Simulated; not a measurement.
A set of 12 reactions (atomization), with CCSD(T)/CBS values in kJ/mol:

```csv
reaction,ΔE
`C[SiH2][SiH](O)O` → C• + 8 H• + 2 O• + 2 Si•,4692.3
`C[Te]/C=C/F` → 3 C• + F• + 5 H• + Te•,3742.0
`O[SiH2]N[Si](O)(Cl)Cl` → 2 Cl• + 5 H• + N• + 2 O• + 2 Si•,4483.8
`[OH][GeH2][NH][SiH](O)Cl` → Cl• + Ge• + 6 H• + N• + 2 O• + Si•,4195.0
`CC(C)(C)C(C)(C)C` → 8 C• + 18 H•,10379.9
`[GeH3][C]1=CC1` → 3 C• + Ge• + 6 H•,3625.6
`CC(C)C#N` → 4 C• + 7 H• + N•,5035.1
`F[CH]1[SiH2][BH][Al]1[F]` → Al• + B• + C• + 2 F• + 4 H• + Si•,3455.8
`O[SiH2][SiH2]`• → 5 H• + O• + 2 Si•,2425.9
`B1CC[SiH2]1` → B• + 2 C• + 7 H• + Si•,3943.9
`[OH][GeH2][SiH3]` → Ge• + 6 H• + O• + Si•,2661.0
`BC(F)F` → B• + C• + 2 F• + 3 H•,2508.7
```

Program: an electronic-structure code. Geometries: PBE0-D4/def2-TZVP. ΔE: electronic, gas phase. CCSD(T)/CBS adds triple-zeta CCSD(T) − MP2 to the extrapolated MP2 energy (def2 sets, frozen cores). This one scheme is used for every species, atoms too. Functionals use def2-TZVPP. Open shells (•) are unrestricted, without spin–orbit coupling. Spin–orbit coupling would lower the free atoms: a little for Al, B, C, Cl, F, O, Si; clearly for Ge; strongly for Te. Elements past krypton have def2 core potentials. For Ge, Te outer-core shells are correlated without core-valence functions, so the limit isn't a true one: a few kJ/mol of doubt a bond, and 10 to 20 or more in all where bonds break to atoms. Scalar relativity is left out up to krypton. One conformer a species, not always the lowest. Close contacts that the SMILES don't draw, and that count in the energies: H···B 1.39 Å in `F[CH]1[SiH2][BH][Al]1[F]`.

Give the mean, mean absolute and largest difference (level minus CCSD(T)/CBS, kJ/mol) for: r2SCAN-D4, PBE0-D4, ωB97M-V, B2PLYP, PBE, r2SCAN, PBE0, HF/def2-TZVPP, MP2/def2-TZVPP, SCS-MP2/def2-TZVPP, SCS-MP2/def2-QZVPP, HF/CBS(def2), MP2/CBS(def2), CCSD/CBS(def2). (Best estimate.)

The program gave:
```tsv
level	mean	mean absolute	largest
r2SCAN-D4	4.3	18.8	45.4
PBE0-D4	-7.8	43.9	-79.4
ωB97M-V	2.7	17.2	-27.3
B2PLYP	-56.2	56.2	-114.7
PBE	32.2	58.9	121.0
r2SCAN	-2.2	19.1	39.9
PBE0	-29.8	41.8	-108.3
HF/def2-TZVPP	-1145.6	1145.6	-2504.2
MP2/def2-TZVPP	-45.1	46.7	-116.6
SCS-MP2/def2-TZVPP	-63.6	63.6	-145.4
SCS-MP2/def2-QZVPP	8.8	13.0	35.4
HF/CBS(def2)	-1138.8	1138.8	-2496.6
MP2/CBS(def2)	63.5	65.3	131.6
CCSD/CBS(def2)	-61.0	61.0	-119.8
```

The largest T1 diagnostic in the set is 0.018, for Al• (customary mark 0.045).

CCSD(T)/CBS is a level of theory with its own doubt, and the functionals carry their triple-zeta basis error, so these figures describe this set and don't rank the functionals.

Wall-clock times of runs on species here (7 to 26 atoms): PBE0-D4/def2-TZVPP single point (12 runs), 1.5 to 4.6 s each on 2 to 6 threads, plus one NVIDIA H100 GPU for 4 of the runs; B97M-V/def2-TZVPP single point (6 runs), 4.3 to 13 s each on 2 to 6 threads, plus one NVIDIA H100 GPU for one of the runs; PBE0-D4/def2-TZVP relaxation (12 runs), 9.5 to 76 s each on 2 to 6 threads, plus one NVIDIA H100 GPU for 4 of the runs; PBE0-D4/def2-TZVP vibrational analysis (5 runs), 64 s to 2.5 min each on 2 to 4 threads. They ran on various AMD EPYC, Arm Neoverse and Intel Xeon processors (where recorded). Some hosts and some GPUs were shared, and the program was a development build.
